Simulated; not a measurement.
Values are calculated unless marked as measured or tabulated.
Pa0.25-, configuration [Rn] 5f1.25 6d1 7s2 7p1 (fractional occupations, a model configuration). Level of theory: scalar-relativistic Kohn-Sham, BLYP, spin-unpolarised, spherical densities, point nucleus (a radial shooting solver on a logarithmic mesh with Libxc functionals).

Unscreened Slater integrals over Kohn-Sham orbitals (hartree).

| integral | value |
|---|---|
| F0(7p,7p) | 0.15148 |
| F2(7p,7p) | 0.079984 |
| F0(7p,6d) | 0.18623 |
| F2(7p,6d) | 0.066579 |
| G1(7p,6d) | 0.043666 |
| G3(7p,6d) | 0.031019 |
| F0(7p,7s) | 0.17752 |
| G1(7p,7s) | 0.090954 |
| F0(7p,5f) | 0.19824 |
| F2(7p,5f) | 0.031940 |
| G2(7p,5f) | 0.0080397 |
| G4(7p,5f) | 0.0071157 |
| F0(6d,6d) | 0.30300 |
| F2(6d,6d) | 0.15691 |
| F4(6d,6d) | 0.10331 |
| F0(6d,7s) | 0.25550 |
| G2(6d,7s) | 0.097042 |
| F0(6d,5f) | 0.37430 |
| F2(6d,5f) | 0.13013 |
| F4(6d,5f) | 0.071561 |
| G1(6d,5f) | 0.088098 |
| G3(6d,5f) | 0.063001 |
| G5(6d,5f) | 0.046665 |
| F0(7s,7s) | 0.23020 |
| F0(7s,5f) | 0.28914 |
| G3(7s,5f) | 0.021714 |
| F0(5f,5f) | 0.61406 |
| F2(5f,5f) | 0.30049 |
| F4(5f,5f) | 0.19394 |
| F6(5f,5f) | 0.14149 |

Derived for the open shells (J is the average intra-shell exchange parameter used in DFT+U). 5f: F4/F2 = 0.645, F6/F2 = 0.471, J = (286 F2 + 195 F4 + 250 F6)/6435 = 0.02473 hartree. 6d: Racah B = F2/49 - 5 F4/441 = 0.002031 hartree, C = 35 F4/441 = 0.008199 hartree, C/B = 4.04, F4/F2 = 0.658, J = (F2 + F4)/14 = 0.01859 hartree. 7p: J = F2/5 = 0.01600 hartree.

The run behind this took 0.15 s (wall time) on one thread (processor not recorded).
